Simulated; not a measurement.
Reactions of C$_{2}$H$_{9}$FSi$_{2}$ (`C[SiH]([SiH3])CF`).

Gas-phase electronic energies from the program, PBE0-D4/def2-TZVP geometries. CBS: MP2 limit from def2 TZ/QZ plus the TZ coupled-cluster correction, frozen cores. This one scheme is used for every species, atoms too. DFT in def2-TZVPP. Open shells (•) are unrestricted, without spin–orbit coupling. Spin–orbit coupling would lower the free atoms: a little for C, F, Si. def2 core potentials past Kr. For As, Ge, I outer-core shells are correlated without core-valence functions, so the limit isn't a true one: a few kJ/mol of doubt a bond, and 10 to 20 or more in all where bonds break to atoms. Scalar relativity is left out up to krypton. One conformer a species, not always the lowest.

```csv
reaction,MP2/CBS(def2) (kJ/mol),HF/CBS(def2) (kJ/mol),r2SCAN-D4 (kJ/mol),CCSD(T)/CBS(def2) (kJ/mol)
`C[SiH]([SiH3])CF` + `[OH][GeH2][SH]` → `[SiH3][O][GeH2][SH]` + `C[SiH2]CF`,-108,-130,-92,-101
`C[SiH]([SiH3])CF` + HI → `C[SiH](I)CF` + SiH₄,-117,-111,-95,-102
`C[SiH]([SiH3])CF` + H₂ → `FC[SiH2][SiH3]` + CH₄,-19,-50,-24,-25
`C[SiH]([SiH3])CF` + arsine → `C[SiH]([SiH3])[AsH2]` + fluoromethane,-64,-51,-55,-58
`C[SiH]([SiH3])CF` → `CC[SiH](F)[SiH3]`,-203,-199,-185,-194
`C[SiH]([SiH3])CF` + H₂S → `C[SiH](S)CF` + SiH₄,-76,-76,-65,-67
`C[SiH]([SiH3])CF` → 2 C• + F• + 9 H• + 2 Si•,4799,3614,4791,4786
`C[SiH]([SiH3])CF` + H₂O → `C[SiH](O)CF` + SiH₄,-102,-127,-97,-97
`C[SiH]([SiH3])CF` + CH₃OH → `CO[SiH](C)[SiH3]` + fluoromethane,-111,-126,-105,-108
`C[SiH]([SiH3])CF` → `C[SiH2]CF` + `[SiH2]`,251,206,260,236
```

Largest T1 diagnostic: 0.014, for `[SiH2]`.

Wall times of runs on species here (2 to 15 atoms): PBE0-D4/def2-TZVPP single point (21 runs), 0.05 to 6.5 s each on 2 to 4 threads, plus one NVIDIA H100 GPU for one of the runs; PBE0-D4/def2-TZVP relaxation (21 runs), 0.15 to 49 s each on 2 to 4 threads, plus one NVIDIA H100 GPU for 2 of the runs. They ran on various AMD EPYC, Arm Neoverse and Intel Xeon processors (where recorded). Some hosts and some GPUs were shared, so the times are rough. The program was a development build.
